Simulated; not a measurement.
The numbers below are computed, except where a source is named.
At71+, configuration [Ne] 3s2 3p2 (the NIST ground configuration).

Level of theory: Dirac Kohn-Sham, PBE, spin-unpolarised, spherical densities, point nucleus; open shells fill j = l - 1/2 first (a radial shooting solver on a logarithmic mesh with Libxc functionals).

Energy parts (eV):
total: -450725.21
kinetic: 558330.98
electron-nucleus: -1040613.07
Hartree: 36733.20
exchange-correlation: -5176.32

Orbitals (lengths in bohr, moments of r in powers of bohr; <r^-3> diverges for s and p1/2; r(90%) holds 90 % of the orbital's charge):
orbital,occ.,eigenvalue (eV),<1/r>,r(90%),<r^4>,<r^-3>
1s1/2,2,-102169.2,107.5,0.0281,2.941e-07,-
2s1/2,2,-23474.85,27.05,0.0987,0.00003928,-
2p1/2,2,-22888.39,26.90,0.0860,0.00002280,-
2p3/2,4,-20223.69,21.06,0.0977,0.00003775,27310
3s1/2,2,-9492.673,10.76,0.224,0.001073,-
3p1/2,2,-9279.890,10.66,0.215,0.0008829,-
3p3/2,0,-8559.521,9.051,0.232,0.001223,7964

The highest occupied level is 3p1/2 at -9279.9 eV. Summed over all electrons, <r^2> = 0.1361 bohr^2, which gives a Langevin (diamagnetic) susceptibility term of -0.108 x 10^-6 cm^3/mol. For comparison, the ionisation energy in NIST's Atomic Spectra Database is 9330 eV (theoretical). In exact Kohn-Sham theory the highest level is minus the ionisation energy, but local and semilocal functionals leave it too shallow, through self-interaction and a potential that decays too fast; potentials with the right tail come closer.

Beside tabulated values, note that spin-unpolarised runs miss the spin-polarisation part of the exchange energy of open shells.

Run time: the run behind this needed 0.08 s of wall time on one thread (processor not recorded).
